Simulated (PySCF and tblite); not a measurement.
Results of a calculation; reference values are marked as such.
C9H8O3S2, numbered as in [CH3:1][O:2][C:3](=[O:4])[c:5]1[cH:6][s:7][c:8]2[cH:9][c:10]([O:11][CH3:12])[s:13][c:14]12.

Level: CAM-B3LYP-D3(BJ)/6-31G*//GFN2-xTB, thermal terms from GFN2-xTB, symmetry numbers and mirror pairs counted. Conformers within 2.5 kcal/mol (GFN2-xTB free energy) were kept, 4 at most. Programs: PySCF with density fitting and tblite.

Rotational constants are equilibrium values for the commonest isotopes; dipoles come from the energy level named.

Torsions listed: C1–O2–C3–O4, O2–C3–C5–C6, S13–C10–O11–C12.

```tsv
conformer	shape	symmetry
1	0°, 0°, 180°	Cs
2	0°, 180°, 180°	Cs
3	0°, 0°, 0°	Cs
4	0°, 180°, 0°	Cs
```

Question: Give the rotational constants and dipole components, as needed to look for these species in a jet-cooled rotational spectrum.

Answer: 
| conformer | A (MHz) | B (MHz) | C (MHz) | abs μa (D) | abs μb (D) | abs μc (D) | κ | Ic−Ia−Ib (u Å²) |
| --- | --- | --- | --- | --- | --- | --- | --- | --- |
| 1 | 1078 | 340 | 260 | 0.73 | 2.22 | 0.00 | -0.80 | -6.4 |
| 2 | 881 | 398 | 275 | 3.08 | 0.41 | 0.00 | -0.59 | -6.4 |
| 3 | 927 | 375 | 268 | 0.50 | 0.30 | 0.00 | -0.68 | -6.4 |
| 4 | 771 | 448 | 284 | 2.09 | 2.37 | 0.00 | -0.33 | -6.4 |

Question: Which type of transition is strongest for conformer 1?

Answer: b-type, since that component is clearly the largest; the top is near-prolate.

The minima are those of GFN2-xTB; planar forms about aryl–S or allylic bonds may be saddles in DFT.


Conformer gaps in 6-31G* on xTB geometries can be 2 kcal/mol off for S=O, P=O and other polar bonds.

Cost: the calculation behind this (22 atoms in its input) needed 6.4 min of wall time on one thread of Arm Neoverse V1. The host was shared, so the time is rough.
